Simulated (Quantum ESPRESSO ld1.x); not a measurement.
The numbers below are computed, except where a source is named.
Task: The lawrencium ion Lr19+, 84 electrons, occupied as [Hg] 5f4. Code: ld1.x of Quantum ESPRESSO 7.5. Model: Dirac Kohn-Sham, PW91, spin-unpolarised, spherical densities, point nucleus; open shells fill j = l - 1/2 first. Some entries of the table are withheld. Estimate them.

| orbital | occ. | eigenvalue (eV) | <1/r> (bohr^-1) | <r^2> (bohr^2) |
|---|---|---|---|---|
| 1s1/2 | 2 | -154285.900 | 154.8 | 0.0001856 |
| 2s1/2 | 2 | -30483.755 | 40.21 | 0.002683 |
| 2p1/2 | 2 | -29485.421 | 39.97 | 0.001798 |
| 2p3/2 | 4 | -22638.033 | 26.01 | 0.002953 |
| 3s1/2 | 2 | -8276.366 | 14.34 | 0.01751 |
| 3p1/2 | 2 | -7828.043 | 14.19 | 0.01555 |
| 3p3/2 | 4 | -6203.395 | 10.48 | 0.02156 |
| 3d3/2 | 4 | -5537.201 | 10.38 | 0.01594 |
| 3d5/2 | 6 | -5233.701 | 9.736 | 0.01749 |
| 4s1/2 | 2 | -2548.422 | 6.141 | 0.07933 |
| 4p1/2 | 2 | -2341.116 | 6.012 | 0.07807 |
| 4p3/2 | 4 | -1892.518 | 4.743 | 0.1031 |
| 4d3/2 | 4 | -1577.344 | 4.574 | 0.09948 |
| 4d5/2 | 6 | -1499.266 | 4.346 | 0.1069 |
| 4f5/2 | 6 | -1084.874 | 4.120 | 0.09462 |
| 4f7/2 | 8 | -1062.695 | 4.035 | 0.09795 |
| 5s1/2 | 2 | -907.856 | 2.837 | (1) |
| 5p1/2 | 2 | -820.090 | 2.725 | 0.3280 |
| 5p3/2 | 4 | -695.114 | 2.254 | 0.4227 |
| 5d3/2 | 4 | -566.847 | 2.075 | 0.4776 |
| 5d5/2 | 6 | -547.149 | 1.992 | 0.5084 |
| 6s1/2 | 2 | -421.627 | 1.435 | 1.078 |
| 5f5/2 | 4 | -394.427 | (2) | 0.6463 |
| 5f7/2 | 0 | -389.993 | (3) | 0.6631 |
| 6p1/2 | 0 | -386.126 | 1.364 | 1.176 |
| 6p3/2 | 0 | -346.535 | 1.186 | 1.447 |
| 7s1/2 | 0 | -248.181 | 0.8680 | 2.878 |

Result: 
(1) 5s1/2 <r^2> (bohr^2): 0.3117
(2) 5f5/2 <1/r> (bohr^-1): 1.707
(3) 5f7/2 <1/r> (bohr^-1): 1.680

Time and hardware: the run behind this took 1.7 s of wall time on one thread (processor not recorded).
